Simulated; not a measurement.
Consider the redistribution: `[OH][Al]([SH])[O][SiH3]` + `CS[Si]N` → `[NH2][Al]([OH])[SH]` + `CS[Si]O[SiH3]`.

Isolated molecules relaxed with PBE0-D4/def2-TZVP; ΔE leaves out vibrations. CCSD(T)/CBS adds triple-zeta CCSD(T) − MP2 to the extrapolated MP2 energy (def2 sets, frozen cores). Functionals use def2-TZVPP. One conformer a species, not always the lowest.

```csv
level,ΔE (kJ/mol)
ωB97M-V,34.8
BHLYP,38.9
```

Question: What does CCSD(T)/CBS give? (Estimate.)

Answer: the program gave: +35.7 kJ/mol. The listed levels differ from it by -0.9, 3.2 kJ/mol.

Question: What do rigid-rotor, harmonic-oscillator terms from PBE0-D4/def2-TZVP frequencies (298.15 K, 1 bar) make of the CCSD(T)/CBS value? (Best estimate.)

Answer: Computed: ΔZPE = -3.0 kJ/mol, ΔH = +33.5 kJ/mol, ΔS = -8 J/(mol·K), ΔG = +36.1 kJ/mol. Modes under 50 cm⁻¹ make the entropy rough.

Largest T1 diagnostic among the species: 0.014.

The D4 term adds −3.3 kJ/mol with B3LYP and −2.0 kJ/mol with PBE0; it sums over pairs of atoms, weighted by their polarisabilities, and B3LYP, whose exchange is more repulsive, gets the larger term. From PBE to PBE0 (25 % exact exchange), in def2-TZVPP and without D4, ΔE moves by +3.5 kJ/mol. At CCSD(T), def2-SVP lies +5.8 kJ/mol from the extrapolated value and def2-TZVPP +0.1 kJ/mol.

B3LYP here is the variant with VWN-RPA as its local correlation; programs differ in this.

CCSD(T)/CBS has its own doubt, a few kJ/mol and more with outer-core shells, so smaller differences from it don't rank the levels.

Wall-clock times of runs on species here (8 to 11 atoms): PBE0-D4/def2-TZVPP single point (4 runs), 1.2 to 3.7 s each; B97M-V/def2-TZVPP single point (4 runs), 3 to 11 s each; PBE0-D4/def2-TZVP relaxation (4 runs), 14 to 46 s each; PBE0-D4/def2-TZVP vibrational analysis (4 runs), 40 s to 2.4 min each. They ran on 2 to 4 threads of Arm Neoverse V1 or Intel Xeon Platinum 8488C (where recorded). Some hosts were shared, and the program was a development build.
